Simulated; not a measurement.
The numbers below are computed, except where a source is named.
Polarisability of neutral francium, [Rn] 7s1, at imaginary frequency. Code: a radial shooting solver on a logarithmic mesh with Libxc functionals. Model: non-relativistic Kohn-Sham, LDA (Slater exchange, VWN5 correlation), spin-polarised, spherical densities, point nucleus; open shells are filled with parallel spins first (spin-orbit coupling, left out, can overturn this in heavy ions); relativity is left out, which matters for an element this heavy. Response by self-consistent Sternheimer equations with the Hartree and adiabatic LDA kernel.

| w (hartree) | alpha1(iw) (bohr^3) | alpha2(iw) (bohr^5) |
|---|---|---|
| 0.00266 | 476.4 | 20750 |
| 0.0143 | 440.5 | 18810 |
| 0.0360 | 312.4 | 12880 |
| 0.0697 | 167.4 | 7150 |
| 0.118 | 85.29 | 3754 |
| 0.186 | 48.22 | 1949 |
| 0.280 | 30.71 | 1024 |
| 0.413 | 20.76 | 550.5 |
| 0.605 | 13.87 | 298.9 |
| 0.892 | 8.727 | 159.0 |
| 1.35 | 5.084 | 79.43 |
| 2.12 | 2.729 | 35.65 |
| 3.59 | 1.295 | 13.59 |
| 6.94 | 0.4745 | 3.955 |
| 17.5 | 0.1093 | 0.6658 |

Static values: alpha1 = 477.8 bohr^3 (70.81 angstrom^3; uncoupled 583.5), alpha2 = 20830 bohr^5, alpha3 = 648000 bohr^7. C6 = 9001, C8 = 1889000, triple-dipole C9 = 3077000 atomic units. One-pole (London) frequency 4 C6 / (3 alpha1^2) = 0.053 hartree, against 0.082 for minus the highest occupied eigenvalue. The dipole shielding factor is 0.999, as the force sum rule N/Z = 1.000 demands. Recommended static value: 317.8 bohr^3 (Schwerdtfeger and Nagle, 2023 table).

Run time: the run behind this took 3.1 s of wall time on one thread (processor not recorded).
